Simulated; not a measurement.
Neutral radon, 86 electrons, occupied as [Rn].

Calculated with a radial shooting solver on a logarithmic mesh with Libxc functionals: non-relativistic Kohn-Sham, r2SCAN, spin-polarised, spherical densities, point nucleus; meta-GGA in the generalised Kohn-Sham scheme; relativity is left out, which matters for an element this heavy.

Energy parts (hartree):
| part | energy |
|---|---|
| total | -21871.2411 |
| kinetic | 21866.4596 |
| electron-nucleus | -51977.4361 |
| Hartree | 8631.6433 |
| exchange-correlation | -391.9079 |

Orbitals (lengths in bohr, moments of r in powers of bohr; <r^-3> diverges for s and p1/2):
| orbital | occ. | eigenvalue (hartree) | <r^4> | <r> | <r^-3> |
|---|---|---|---|---|---|
| 1s | 2 | -3210.219 | 4.311e-07 | 0.01759 | - |
| 2s | 2 | -548.5258 | 0.00006828 | 0.07383 | - |
| 2p | 6 | -529.0386 | 0.00004254 | 0.06233 | 22770 |
| 3s | 2 | -134.2164 | 0.002247 | 0.1848 | - |
| 3p | 6 | -124.8594 | 0.001968 | 0.1756 | 5080 |
| 3d | 10 | -107.4164 | 0.001281 | 0.1528 | 913.5 |
| 4s | 2 | -31.73838 | 0.04597 | 0.3994 | - |
| 4p | 6 | -27.51152 | 0.04834 | 0.4008 | 1259 |
| 4d | 10 | -19.69204 | 0.05328 | 0.4016 | 204.6 |
| 4f | 14 | -9.02905 | 0.06527 | 0.3995 | 49.39 |
| 5s | 2 | -6.03354 | 0.9691 | 0.8607 | - |
| 5p | 6 | -4.51428 | 1.252 | 0.9097 | 259.7 |
| 5d | 10 | -1.95047 | 2.622 | 1.062 | 32.46 |
| 6s | 2 | -0.64088 | 39.09 | 2.126 | - |
| 6p | 6 | -0.29944 | 84.59 | 2.525 | 28.59 |

The highest occupied level is 6p at -8.148 eV. The electron density at the nucleus is 4.579e+05 e/bohr^3. Virial ratio -V/T = 2.00022. For comparison, the ionisation energy in NIST's Atomic Spectra Database is 10.749 eV (measured). In exact Kohn-Sham theory the highest level is minus the ionisation energy, but local and semilocal functionals leave it too shallow, through self-interaction and a potential that decays too fast; potentials with the right tail come closer. The density falls to 0.001 e/bohr^3 at r = 4.62 bohr.

Timing: the run behind this took 0.2 s of wall time on one thread (processor not recorded).
